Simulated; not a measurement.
Results of a calculation; reference values are marked as such.
Sn+, 49 electrons, occupied as [Kr] 4d10 5s2 5p1. Code: a radial shooting solver on a logarithmic mesh with Libxc functionals. Model: scalar-relativistic Kohn-Sham, OLYP, spin-unpolarised, spherical densities, finite nucleus; Fermi nuclear charge, rms radius 4.6519 fm.

Radial electron density D(r) = 4 pi r^2 rho(r):

```
   r/bohr * D(r) (the largest magnitude, 82.5, reaches the edge; | marks zero)
 0.003014 |      *
 0.004117 |          *
 0.005625 |               *
 0.007684 |                       *
   0.0105 |                               *
  0.01434 |                                       *
  0.01959 |                                          *
  0.02677 |                                        *
  0.03657 |                                    *
  0.04996 |                                       *
  0.06825 |                                                *
  0.09324 |                                                      *
   0.1274 |                                             *
    0.174 |                                     *
   0.2377 |                                           *
   0.3248 |                                       *
   0.4437 |                   *
   0.6062 |             *
   0.8281 |               *
    1.131 |         *
    1.546 |   *
    2.112 | *
    2.885 |*
    3.941 *
    5.384 *
    7.355 *
```

D(r) has 4 maxima, at r = 0.0204, 0.0903, 0.264, 0.777 bohr, and minima at 0.0399, 0.173, 0.569 bohr, inside which lie 1.99, 11.17, 28.96 electrons.

Time and hardware: the calculation behind this took 0.15 s (wall time) on one thread of Arm Neoverse N1. The host was shared with other jobs, which can slow a run.
